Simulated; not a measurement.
Relaxation of Cl2H2O2Si2 (intended: SMILES Cl[Si@H]1O[Si@H](Cl)O1; every atom displaced at random, sigma 0.30 A). Method: PBE0/def2-TZVP, restricted.

Input:
```yaml
crystal:
  periodic: [false, false, false]
  atoms:
    - { symbol: Cl, position_ang: [2.5517, 1.2132, -1.3067] }
    - { symbol: Si, position_ang: [1.2759, 0.4145, 0.3322] }
    - { symbol: O, position_ang: [-0.5698, 0.6653, -0.0243] }
    - { symbol: Si, position_ang: [-1.1235, -0.8551, -0.2751] }
    - { symbol: Cl, position_ang: [-2.4648, -0.9097, 0.88] }
    - { symbol: O, position_ang: [0.4682, -0.673, -0.0653] }
    - { symbol: H, position_ang: [1.5853, 0.7752, 2.2481] }
    - { symbol: H, position_ang: [-1.7229, -0.6305, -1.7889] }
basis:
  gaussian: { orbitals: def2-TZVP }
hamiltonian:
  xc: pbe0
magnetization:
  spin_polarized: false
relax:
  f_tol: 0.004
  max_steps: 150
  escape_saddle: false
```

Output:

```
[...]
integrals: 0.19 GiB planned
1462 factors; their error is unknown
mean field: 1.61 GiB planned
mean field evaluation 1: about -44891.0061 eV, gradient 9.6e1 eV
mean field evaluation 2: about -44709.0214 eV, gradient 2.5e2 eV
mean field evaluation 4: about -44905.8816 eV, gradient 2.5e1 eV
mean field evaluation 8: about -44906.8531 eV, gradient 4.0e-1 eV
mean field evaluation 16: about -44907.0057 eV, gradient 2.5e-3 eV
mean field -44907.00572924 eV, -1650.3020214880 hartree, gradient 3.0e-5 eV, S^2 0.000000; 0 other end points of the search recorded, 0 dependent functions left out
the calculation of the forces begins
reference -44907.00576305 eV, -1650.3020227302 hartree; 40, 40 occupied and 182, 182 virtual orbitals, 1462 factors
relax step   1: F+E_penalty+E_count = -44907.00572924 eV  Δ(F+E_penalty+E_count) = +0.000e0 eV  max|allowed force component| = 2.245e1 eV/Å  Δτ_max = 0.0000 Å  (35 SCF iters, accepted)
these checks for a lower state are left out or cut short: starts, cluster_reference, orbital_swaps, neighbouring_geometries, increment
integrals: 0.19 GiB planned
1462 factors; their error is unknown
mean field: 1.60 GiB planned
mean field -44913.37584547 eV, -1650.5361189414 hartree, gradient 1.3e-5 eV, S^2 0.000000; 0 other end points of the search recorded, 0 dependent functions left out
the calculation of the forces begins
reference -44913.37588076 eV, -1650.5361202382 hartree; 40, 40 occupied and 182, 182 virtual orbitals, 1462 factors
relax step   2: F+E_penalty+E_count = -44913.37584547 eV  Δ(F+E_penalty+E_count) = -6.370e0 eV  max|allowed force component| = 1.359e1 eV/Å  Δτ_max = 0.1982 Å  (42 SCF iters, accepted)
these checks for a lower state are left out or cut short: starts, cluster_reference, orbital_swaps, neighbouring_geometries, increment
integrals: 0.19 GiB planned
1462 factors; their error is unknown
mean field: 1.58 GiB planned
mean field evaluation 32: about -44917.1354 eV, gradient 1.2e0 eV
mean field -44917.29517492 eV, -1650.6801516422 hartree, gradient 2.7e-5 eV, S^2 0.000000; 0 other end points of the search recorded, 0 dependent functions left out
the calculation of the forces begins
reference -44917.29520902 eV, -1650.6801528952 hartree; 40, 40 occupied and 182, 182 virtual orbitals, 1462 factors
relax step   3: F+E_penalty+E_count = -44917.29517492 eV  Δ(F+E_penalty+E_count) = -3.919e0 eV  max|allowed force component| = 3.955e0 eV/Å  Δτ_max = 0.1960 Å  (35 SCF iters, accepted)
these checks for a lower state are left out or cut short: starts, cluster_reference, orbital_swaps, neighbouring_geometries, increment
integrals: 0.19 GiB planned
1462 factors; their error is unknown
mean field: 1.59 GiB planned
mean field -44918.25107522 eV, -1650.7152803302 hartree, gradient 1.6e-5 eV, S^2 0.000000; 0 other end points of the search recorded, 0 dependent functions left out
the calculation of the forces begins
reference -44918.25110882 eV, -1650.7152815650 hartree; 40, 40 occupied and 182, 182 virtual orbitals, 1462 factors
relax step   4: F+E_penalty+E_count = -44918.25107522 eV  Δ(F+E_penalty+E_count) = -9.559e-1 eV  max|allowed force component| = 2.162e0 eV/Å  Δτ_max = 0.2000 Å  (35 SCF iters, accepted)
these checks for a lower state are left out or cut short: starts, cluster_reference, orbital_swaps, neighbouring_geometries, increment
integrals: 0.20 GiB planned
1462 factors; their error is unknown
mean field: 1.60 GiB planned
mean field -44918.44886286 eV, -1650.7225488920 hartree, gradient 1.2e-5 eV, S^2 0.000000; 0 other end points of the search recorded, 0 dependent functions left out
the calculation of the forces begins
reference -44918.44889601 eV, -1650.7225501103 hartree; 40, 40 occupied and 182, 182 virtual orbitals, 1462 factors
relax step   5: F+E_penalty+E_count = -44918.44886286 eV  Δ(F+E_penalty+E_count) = -1.978e-1 eV  max|allowed force component| = 5.031e-1 eV/Å  Δτ_max = 0.1546 Å  (30 SCF iters, accepted)
these checks for a lower state are left out or cut short: starts, cluster_reference, orbital_swaps, neighbouring_geometries, increment
integrals: 0.20 GiB planned
1462 factors; their error is unknown
mean field: 1.60 GiB planned
mean field -44918.46398593 eV, -1650.7231046545 hartree, gradient 1.6e-5 eV, S^2 0.000000; 0 other end points of the search recorded, 0 dependent functions left out
the calculation of the forces begins
reference -44918.46401905 eV, -1650.7231058715 hartree; 40, 40 occupied and 182, 182 virtual orbitals, 1462 factors
relax step   6: F+E_penalty+E_count = -44918.46398593 eV  Δ(F+E_penalty+E_count) = -1.512e-2 eV  max|allowed force component| = 7.612e-2 eV/Å  Δτ_max = 0.0397 Å  (30 SCF iters, accepted)
these checks for a lower state are left out or cut short: starts, cluster_reference, orbital_swaps, neighbouring_geometries, increment
integrals: 0.20 GiB planned
1462 factors; their error is unknown
mean field: 1.60 GiB planned
mean field evaluation 64: about -44918.4646 eV, gradient 2.2e-5 eV
mean field -44918.46461848 eV, -1650.7231279002 hartree, gradient 1.4e-5 eV, S^2 0.000000; 0 other end points of the search recorded, 0 dependent functions left out
the calculation of the forces begins
reference -44918.46465158 eV, -1650.7231291168 hartree; 40, 40 occupied and 182, 182 virtual orbitals, 1462 factors
relax step   7: F+E_penalty+E_count = -44918.46461848 eV  Δ(F+E_penalty+E_count) = -6.325e-4 eV  max|allowed force component| = 2.499e-2 eV/Å  Δτ_max = 0.0054 Å  (30 SCF iters, accepted)
these checks for a lower state are left out or cut short: starts, cluster_reference, orbital_swaps, neighbouring_geometries, increment
integrals: 0.20 GiB planned
1462 factors; their error is unknown
mean field: 1.60 GiB planned
mean field -44918.46465044 eV, -1650.7231290747 hartree, gradient 8.1e-6 eV, S^2 0.000000; 0 other end points of the search recorded, 0 dependent functions left out
the calculation of the forces begins
reference -44918.46468354 eV, -1650.7231302912 hartree; 40, 40 occupied and 182, 182 virtual orbitals, 1462 factors
relax step   8: F+E_penalty+E_count = -44918.46465044 eV  Δ(F+E_penalty+E_count) = -3.196e-5 eV  max|allowed force component| = 4.061e-3 eV/Å  Δτ_max = 0.0015 Å  (23 SCF iters, accepted)
these checks for a lower state are left out or cut short: starts, cluster_reference, orbital_swaps, neighbouring_geometries, increment
integrals: 0.20 GiB planned
1462 factors; their error is unknown
mean field: 1.60 GiB planned
mean field -44918.46465332 eV, -1650.7231291805 hartree, gradient 5.6e-5 eV, S^2 0.000000; 0 other end points of the search recorded, 0 dependent functions left out
the calculation of the forces begins
reference -44918.46468642 eV, -1650.7231303970 hartree; 40, 40 occupied and 182, 182 virtual orbitals, 1462 factors
relax step   9: F+E_penalty+E_count = -44918.46465332 eV  Δ(F+E_penalty+E_count) = -2.878e-6 eV  max|allowed force component| = 1.226e-4 eV/Å  Δτ_max = 0.0011 Å  (19 SCF iters, accepted)
integrals: 0.20 GiB planned
1462 factors; their error is unknown
mean field: 1.60 GiB planned
mean field evaluation 96: about -44918.4647 eV, gradient 1.8e-5 eV
mean field -44918.46465332 eV, -1650.7231291805 hartree, gradient 5.6e-5 eV, S^2 0.000000; 1 other end points of the search recorded, 0 dependent functions left out
the calculation of the forces begins
reference -44918.46468642 eV, -1650.7231303970 hartree; 40, 40 occupied and 182, 182 virtual orbitals, 1462 factors
Total energy: -44918.46468642 eV, -1650.7231303970 hartree
Atom 0 at     2.438434     1.130815    -0.979721 Å, force     0.000072     0.000081     0.000101 eV/Å
Atom 1 at     1.029921     0.474315     0.317654 Å, force     0.000019     0.000013    -0.000053 eV/Å
Atom 2 at    -0.494758     1.070989     0.005015 Å, force    -0.000034     0.000052    -0.000096 eV/Å
Atom 3 at    -1.029892    -0.474326    -0.317559 Å, force     0.000041    -0.000061     0.000103 eV/Å
Atom 4 at    -2.438689    -1.131053     0.979377 Å, force     0.000006     0.000057     0.000050 eV/Å
Atom 5 at     0.494739    -1.071023    -0.004719 Å, force     0.000010    -0.000048    -0.000064 eV/Å
Atom 6 at     1.521022     0.695003     1.683511 Å, force     0.000008    -0.000040     0.000034 eV/Å
Atom 7 at    -1.520676    -0.694821    -1.683558 Å, force    -0.000123    -0.000054    -0.000075 eV/Å
Dipole moment:     0.000011     0.000015     0.000043 e Å
```

Vibrations at the relaxed geometry, end of the output:

```
Total energy: -44918.46469270 eV, -1650.7231306278 hartree
Atom 0 at     2.438434     1.130815    -0.979721 Å, force     0.000017     0.000059     0.000142 eV/Å
Atom 1 at     1.029921     0.474315     0.317654 Å, force     0.000022    -0.000038    -0.000126 eV/Å
Atom 2 at    -0.494758     1.070990     0.005015 Å, force    -0.000068     0.000066    -0.000103 eV/Å
Atom 3 at    -1.029892    -0.474326    -0.317559 Å, force     0.000034    -0.000012     0.000179 eV/Å
Atom 4 at    -2.438689    -1.131053     0.979377 Å, force     0.000068     0.000080     0.000009 eV/Å
Atom 5 at     0.494739    -1.071023    -0.004718 Å, force     0.000043    -0.000061    -0.000061 eV/Å
Atom 6 at     1.521022     0.695003     1.683511 Å, force    -0.000004    -0.000036     0.000045 eV/Å
Atom 7 at    -1.520676    -0.694821    -1.683558 Å, force    -0.000112    -0.000058    -0.000086 eV/Å
Dipole moment:     0.000011     0.000016     0.000043 e Å
Vibrations: 79.29 122.72 195.89 252.16 393.60 491.50 592.50 651.52 662.57 706.24 791.64 842.31 855.57 865.92 924.41 934.71 2316.87 2318.77 cm⁻¹, zero-point energy 0.867778 eV
```

Outcome: the intended bonds are there; minimum. Bonds are judged by distance (1.2 times the sum of covalent radii, 1.32 for bridging hydrogen, 1.5 where pieces are held stiffly; atoms across a flat four-ring of two O, N, S or halogen bridges, and doubly bridged s-block atoms, are not joined).
